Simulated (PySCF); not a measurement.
## Finite-field polarisability of Li⁻ (lithium, charge -1)

[He] 2s2, closed-shell 1S. Calculation: PySCF 2.14, in def2-QZVPPD (6s4p2d1f, 35 functions); the non-relativistic Hamiltonian (point nucleus). Frozen: 1s2. Energy changes in a uniform field (μhartree):

| axis | F (au) | HF | MP2 | CCSD | CCSD(T) |
| --- | --- | --- | --- | --- | --- |
| x | 0.00064 | -101.192 | -88.996 | -79.524 | -79.524 |
| x | 0.00128 | -404.347 | -355.677 | -317.994 | -317.994 |

(1) Derive α along x at CCSD(T) from the two fields.

(2) And the mean polarisability at each level?

The polarisability of an anion needs two sets of diffuse s and p functions; this basis lacks them, so these values show the method and not the converged property.

Results:

(1) With ΔE = −αF²/2 − γF⁴/24, α = −(16 ΔE(F) − ΔE(2F))/(6F²) = 388.3 bohr³.

(2) HF 494.3, MP2 434.7, CCSD 388.3, CCSD(T) 388.3 bohr³.
